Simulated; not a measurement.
Reactions of CH$_{6}$ClGaSi, SMILES `Cl[SiH2][CH2][GaH2]`.

Gas-phase electronic energies from the program, PBE0-D4/def2-TZVP geometries. CCSD(T)/CBS adds triple-zeta CCSD(T) − MP2 to the extrapolated MP2 energy (def2 sets, frozen cores). This one scheme is used for every species. DFT in def2-TZVPP. def2 core potentials past Kr. For Br, Ga, Sn outer-core shells are correlated without core-valence functions, which leaves a few kJ/mol of doubt a bond. Scalar relativity is left out up to krypton. Each species was taken in one conformer, which may not be the lowest. Close contacts that the SMILES don't draw, and that count in the energies: Ga···Cl 2.78 Å in `Cl[SiH2][CH2][GaH2]`.

```
                                                                    reaction  PBE-D4 (kJ/mol)  MP2/CBS(def2) (kJ/mol)  ωB97X-V (kJ/mol)  CCSD(T)/CBS(def2) (kJ/mol)
             `Cl[SiH2][CH2][GaH2]` + `[SnH4]` → `[GaH2][SnH3]` + `C[SiH2]Cl`              -44                     -40               -40                         -42
      `Cl[SiH2][CH2][GaH2]` + dimethyl ether → `CO[CH2][GaH2]` + `C[SiH2]Cl`               42                      45                39                          43
`Cl[SiH2][CH2][GaH2]` + `[NH2][AlH2]` → `[AlH2][NH][SiH2]Cl` + `[CH3][GaH2]`              -32                     -39               -41                         -40
           `Cl[SiH2][CH2][GaH2]` + `N=CO` → `O/C=N/[SiH2]Cl` + `[CH3][GaH2]`              -31                     -35               -37                         -33
                       `Cl[SiH2][CH2][GaH2]` + H₂O → `OC[SiH2]Cl` + `[GaH3]`              125                     154               120                         141
                `Cl[SiH2][CH2][GaH2]` + CH₃OH → `CO[CH2][GaH2]` + `[SiH3]Cl`              129                     142               122                         133
   `Cl[SiH2][CH2][GaH2]` + `OCC(F)(F)F` → `FC(F)(F)C[O][GaH2]` + `C[SiH2]Cl`              -58                     -58               -66                         -60
                     `Cl[SiH2][CH2][GaH2]` + H–F → `[F][GaH2]` + `C[SiH2]Cl`              -85                     -75               -97                         -79
             `Cl[SiH2][CH2][GaH2]` + silanol → `[SiH3]OC[SiH2]Cl` + `[GaH3]`              127                     147               119                         136
                  `Cl[SiH2][CH2][GaH2]` + HBr → `Cl[SiH2]Br` + `[CH3][GaH2]`              -59                     -66               -64                         -62
```

Largest T1 diagnostic: 0.014, for `[F][GaH2]`.

Wall-clock times of runs on species here (2 to 12 atoms): PBE-D4/def2-TZVPP single point (24 runs), 0.2 to 3.5 s each on 2 to 4 threads; PBE0-D4/def2-TZVPP single point (24 runs), 0.15 to 4.9 s each on 2 to 4 threads; wB97X-V/def2-TZVPP single point (24 runs), 0.4 to 12 s each on 2 to 4 threads; PBE0-D4/def2-TZVP relaxation (24 runs), 0.76 s to 2.7 min each on 2 to 4 threads; CCSD(T)/def2-TZVPP single point (24 runs), 0.25 s to 4.9 min each on 2 to 4 threads, plus one NVIDIA H100 GPU for one of the runs; PBE0-D4/def2-TZVP vibrational analysis (21 runs), 0.8 s to 4.6 min each on 2 to 4 threads. They ran on various AMD EPYC, Arm Neoverse and Intel Xeon processors (where recorded). Some hosts and some GPUs were shared with other jobs. The program was a development build.
